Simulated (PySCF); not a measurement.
Al(H)(F)(OH) (AlFH2O), SMILES [F][AlH][OH]. Heavy atoms are numbered as in [AlH:1]([F:3])[OH:4]. Hydrogens are named by the atom that carries them.

Geometry optimised at PBE-D3(BJ)/def2-TZVP. One conformer was computed; it need not be the lowest.

Method: PBE0/def2-TZVPD (PySCF).

Mulliken values depend strongly on the basis, most of all with diffuse functions as here. Atomic charges (e), one atom of each kind:

```json
[
 {"atom": "Al1 (AlH)", "meta-Löwdin": "1.14", "Mulliken": "0.54", "IAO": "1.26"},
 {"atom": "H on Al1", "meta-Löwdin": "-0.14", "Mulliken": "-0.08", "IAO": "-0.21"},
 {"atom": "F3", "meta-Löwdin": "-0.56", "Mulliken": "-0.33", "IAO": "-0.58"},
 {"atom": "O4 (OH)", "meta-Löwdin": "-0.79", "Mulliken": "-0.44", "IAO": "-0.84"},
 {"atom": "H on O4", "meta-Löwdin": "0.35", "Mulliken": "0.30", "IAO": "0.37"}
]
```
